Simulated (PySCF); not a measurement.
## Electron correlation in Cm⁺ (curium, charge +1)

[Rn] 5f7 7s2, high-spin 8S determinant. All numbers are calculated (PySCF 2.14, the spin-free X2C one-electron Hamiltonian (Gaussian nucleus), in ANO-RCC-VTZP). Frozen: [Xe] 4f14 5d10; 17 electrons correlated.

```json
{"level": "CCSD", "correlation energy (mhartree)": "-563.19"}
{"level": "(T)", "correlation energy (mhartree)": "-22.51"}
{"level": "CCSD(T)", "correlation energy (mhartree)": "-585.70"}
```

Diagnostics: T1 = 0.015, D1 = 0.0569, largest double amplitude 0.063.

**Question.** Is a single reference adequate?

**Answer.** Yes, within this model without spin-orbit coupling: T1 lies below 0.03 and no double amplitude reaches 0.07.

Timing: the PySCF run behind this needed 61 s of wall time on 2 threads of Arm Neoverse V1. The host was shared with other jobs. Work shared with other runs, such as the integrals, isn't counted.
